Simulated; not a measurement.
Consider the redistribution: `C#C[SiH2]F` + `[PH2][Al]1[BH][CH2]1` → `C#C[SiH2]P` + `[F][Al]1[BH][CH2]1`.

Program: an electronic-structure code. Geometries: PBE0-D4/def2-TZVP. ΔE: electronic, gas phase. CCSD(T)/CBS adds triple-zeta CCSD(T) − MP2 to the extrapolated MP2 energy (def2 sets, frozen cores). This one scheme is used for every species. DFT in def2-TZVPP. HSE06 is defined as in plane-wave codes. Each species was taken in one conformer, which may not be the lowest. Close contacts that the SMILES don't draw, and that count in the energies: H···Al 1.98 Å in `[PH2][Al]1[BH][CH2]1`.

`C#C[SiH2]F`:

Cartesian coordinates in Å:
```
C -1.268 1.396 -0.551
C -0.489 0.539 -0.216
Si 0.674 -0.745 0.333
F 1.375 -1.396 -0.944
H -1.956 2.154 -0.851
H 1.725 -0.139 1.178
H -0.059 -1.809 1.051
```

`[PH2][Al]1[BH][CH2]1`:

```xyz
9

P     2.274   -0.869   -0.399
Al    0.491    0.318    0.532
B    -1.289    1.127    0.684
C    -1.326    0.398   -0.581
H     3.009   -0.763    0.815
H     1.664   -2.097   -0.012
H    -2.115    1.710    1.302
H    -0.498   -0.103   -1.130
H    -2.209    0.280   -1.211
```

`C#C[SiH2]P`:

Cartesian coordinates in Å:
```
C 2.520 0.071 -0.320
C 1.378 0.255 0.021
Si -0.363 0.494 0.503
P -1.653 -0.466 -1.075
H 3.531 -0.086 -0.619
H -0.666 1.948 0.533
H -0.561 -0.072 1.861
H -1.361 -1.781 -0.626
H -2.826 -0.364 -0.278
```

`[F][Al]1[BH][CH2]1`:

Cartesian coordinates in Å:
```
F 2.570 0.313 -0.788
Al 1.368 0.039 0.303
B -0.447 -0.209 1.010
C -0.693 0.026 -0.408
H -1.123 -0.424 1.956
H 0.020 0.220 -1.230
H -1.695 0.035 -0.843
```

(1) Is it downhill or uphill in electronic energy at CCSD(T)/CBS, and by how much? (Estimate.)

(2) What do these levels give: revPBE-D4, r2SCANh, r2SCAN0, HSE06, CCSD/def2-TZVPP, MP2/CBS(def2)? (Best estimate.)

Largest T1 diagnostic among the species: 0.015.

## Answers

(1) The calculation gave: Downhill: ΔE = -0.12 eV.

(2) The calculation gave: revPBE-D4 -0.18, r2SCANh -0.10, r2SCAN0 -0.09, HSE06 -0.10, CCSD/def2-TZVPP -0.12, MP2/CBS(def2) -0.11 eV.

Leaving LDA and LC-ωPBE aside and taking each functional with its dispersion term where it has one, the values, not all of them listed here, spread over 0.09 eV, from BLYP-D4 to r2SCAN0-D4. LDA lies +0.03 eV from PBE without D4. From BLYP to BHLYP (50 % exact exchange), in def2-TZVPP and without D4, ΔE moves by +0.05 eV.

Wall times of runs on species here (7 to 9 atoms): revPBE-D4/def2-TZVPP single point (4 runs), 1.7 to 3.3 s each; PBE-D4/def2-TZVPP single point (4 runs), 2.2 to 4.1 s each; LC-wPBE/def2-TZVPP single point (4 runs), 2.3 to 4.4 s each; r2SCAN0-D4/def2-TZVPP single point (4 runs), 4.1 to 7.5 s each; PBE0-D4/def2-TZVP relaxation (4 runs), 26 to 67 s each; PBE0-D4/def2-TZVP vibrational analysis (4 runs), 70 s to 4.4 min each. They ran on 2 threads of Arm Neoverse V1 or Intel Xeon Platinum 8175M (where recorded). Some hosts were shared, so the times are rough. The program was a development build.
